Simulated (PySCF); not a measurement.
**Telling isomers of C₆H₁₃N apart by NMR**

How the numbers were obtained: shielding tensors at PBE0/pcSseg-1 (GIAO), geometry from GFN2-xTB, in PySCF (a single conformation, rapidly exchanging positions averaged, non-relativistic, gas phase).

Referencing at the same level of theory: TMS for ¹H, ¹³C. Where no couplings were computed, multiplicities follow the n + 1 count of equivalent neighbours, and m marks all less simple cases (inequivalent or close neighbours, rings, F or P nearby). Shifts are as computed. Against solution values, carbons near 30 ppm lie about +3 ppm off and those near 130 ppm about +5 ppm. Of 1211 compounds with measured shifts, 218 miss one by over three times the rms of a fit or turn the order of signals round; such compounds aren't used in these exercises. OH and NH positions are gas-phase values without hydrogen bonding to other molecules.

(1) Tabulate the signals of `C=NCC(C)(C)C`, `C=CCC(C)(C)N`, `NC1CCCCC1` and their relative energies.

(2) What is the quickest way to tell C=CCC(C)(C)N from NC1CCCCC1?

(3) What is the quickest way to tell C=NCC(C)(C)C from C=CCC(C)(C)N?

(4) What is the quickest way to tell C=NCC(C)(C)C from NC1CCCCC1?

Answers

(1) 
```json
{"SMILES": "C=NCC(C)(C)C", "carbon types": "1×C 2×CH2 3×CH3", "δC": "155.2, 79.3, 34.8, 29.4", "δH": "7.76 (d, 1H), 7.34 (d, 1H), 3.37 (s, 2H), 0.99 (s, 9H)", "E rel. (kcal/mol)": "22.4"}
{"SMILES": "C=CCC(C)(C)N", "carbon types": "1×C 1×CH 2×CH2 2×CH3", "δC": "145.9, 123.7, 53.6, 51.6, 32.2", "δH": "6.28 (m, 1H), 5.39 (m, 1H), 5.33 (m, 1H), 2.14 (d, 2H), 1.06 (s, 6H), 0.62 (br s, 2H)", "E rel. (kcal/mol)": "22.7"}
{"SMILES": "NC1CCCCC1", "carbon types": "1×CH 5×CH2", "δC": "55.6, 42.6, 30.1, 30.1", "δH": "2.31 (m, 1H), 1.96 (m, 2H), 1.80 (m, 2H), 1.67 (m, 1H), 1.25 (m, 2H), 1.00 (m, 1H), 0.78 (m, 2H), 0.55 (br s, 2H)", "E rel. (kcal/mol)": "0.0"}
```

Energies are electronic energies at PBE0/pcSseg-1 on these geometries, without zero-point or thermal terms, each for the one conformer computed, which needn't be the lowest.

(2) Count the carbon signals: 5 against 4. The first has an alkene CH at 145.9 ppm, the second an sp3 CH bonded to N at 55.6 ppm. In the proton spectra the most deshielded non-exchanging signals are 6.28 (m, 1H) and 2.31 (m, 1H).

(3) Count the carbon signals: 4 against 5. The first has a C=N carbon (CH2) at 155.2 ppm, the second an alkene CH at 145.9 ppm. In the proton spectra the most deshielded non-exchanging signals are 7.76 (d, 1H) and 6.28 (m, 1H).

(4) Both give the same number of carbon signals, but DEPT or the intensities differ. The first has a C=N carbon (CH2) at 155.2 ppm, the second an sp3 CH bonded to N at 55.6 ppm. In the proton spectra the most deshielded non-exchanging signals are 7.76 (d, 1H) and 2.31 (m, 1H).

Run times: 3 timed runs behind this (PBE0/pcSseg-1 NMR shielding; inputs of 20 atoms) needed 20 to 49 s of wall time each, on one thread of Arm Neoverse V2 (where recorded). Some hosts were shared with other jobs.
